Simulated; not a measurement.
sulfolane (C4H8O2S), singlet, at a GFN2-xTB geometry. Base run: the program with PBE/STO-3G.

Geometry (Å):
```xyz
15

O      1.5995     0.8755    -0.6769
S      0.6021     0.3988     0.2414
O      0.7865     0.7046     1.6334
C     -1.0664     0.9279    -0.2996
C     -1.6070    -0.3144    -0.9728
C     -1.1508    -1.5119    -0.1328
C      0.3510    -1.4016     0.0128
H     -1.6177     1.1970     0.5961
H     -0.9607     1.7812    -0.9593
H     -2.6944    -0.2888    -1.0539
H     -1.1883    -0.3972    -1.9775
H     -1.4427    -2.4509    -0.6046
H     -1.6181    -1.4612     0.8525
H      0.7534    -1.9184     0.8762
H      0.8848    -1.6823    -0.8898
```
All else is at the program's defaults.
Base energy -696.64603 Eh.

The base run was repeated with changes; each row names its change, and settings that it needs were set with it.

```
change                                                            ΔE vs base (µEh)
----------------------------------------------------------------  ----------------
base                                                                           0.0
forces = on                                                                    0.0
fitting.mean_field = cc-pVTZ-JKFIT                                            -471
final_grid = 4, 8, 17                                                        -1330
final_grid = 14, 28, 59                                                       -1.2
accuracy = high                                                                3.2
final_grid = 6, 12, 29                                                         6.5
point_charge = charge:-1.0 position_ang:-0.7558, 5.1576, -0.1093             -2269
point_charge = charge:1.0 position_ang:0.4747, -2.9991, -4.9796               3375
fitting.mean_field = def2-universal-JKFIT                                    -2842
lower_state_search = off                                                       0.0
```
